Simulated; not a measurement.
`BCl` + `NC(=O)S` → `BNC(=O)S` + HCl at 400 K and 1 bar (ligand exchange at a B–Cl bond).

Isolated molecules relaxed with PBE0-D4/def2-TZVP; ΔE leaves out vibrations. CBS: MP2 limit from def2 TZ/QZ plus the TZ coupled-cluster correction, frozen cores. This one scheme is used for every species. Each species was taken in one conformer, which may not be the lowest.

```csv
species,CCSD(T)/CBS energy (Eh),H − E (kJ/mol),S (J/(mol·K))
`BCl`,-485.78909,70.2,247.0
`NC(=O)S`,-567.51398,143.7,320.6
`BNC(=O)S`,-592.93396,181.4,349.2
HCl,-460.38127,29.6,195.4
```

H − E and S are ideal-gas, rigid-rotor, harmonic terms from PBE0-D4/def2-TZVP, for one conformer and one mirror image of each species. 1 Eh = 2625.50 kJ/mol, R = 8.31446 J/(mol·K).

Task: By hand: ΔE, ΔH, ΔS and ΔG.

Result: ΔE = (-592.93396) + (-460.38127) − (-485.78909) − (-567.51398) = -0.01216 Eh = -31.9 kJ/mol. Δ(H − E) = 181.4 + 29.6 − 70.2 − 143.7 = -2.9, so ΔH = -34.8 kJ/mol. ΔS = 349.2 + 195.4 − 247.0 − 320.6 = -23.0 J/(mol·K). ΔG = -34.8 − 400 × (-23.0)/1000 = -25.6 kJ/mol.

Task: By hand: the equilibrium constant, and the temperature at which ΔG would vanish if ΔH and ΔS stayed fixed.

Result: log₁₀ K = −ΔG/(RT ln 10) = 3.3. ΔG = 0 at ΔH/ΔS = 1513 K.

ΔH outweighs TΔS. A doubt of 5 kJ/mol in ΔE shifts log₁₀ K by 0.7 here. Other conformers and mirror images would add mixing entropy, several J/(mol·K) or more a flexible species. These are equilibria of isolated gas molecules and say nothing of rates. Largest T1 diagnostic: 0.016 (customary marks: 0.02 for closed shells, 0.045 for open ones).

Wall-clock times of runs on species here (2 to 9 atoms): PBE0-D4/def2-TZVP relaxation (4 runs), 0.65 to 24 s each; PBE0-D4/def2-TZVP vibrational analysis (4 runs), 1.5 s to 1.7 min each. They ran on 2 threads of Arm Neoverse V2 or Intel Xeon Platinum 8559C (where recorded). Some hosts were shared, so the times are rough. The program was a development build.
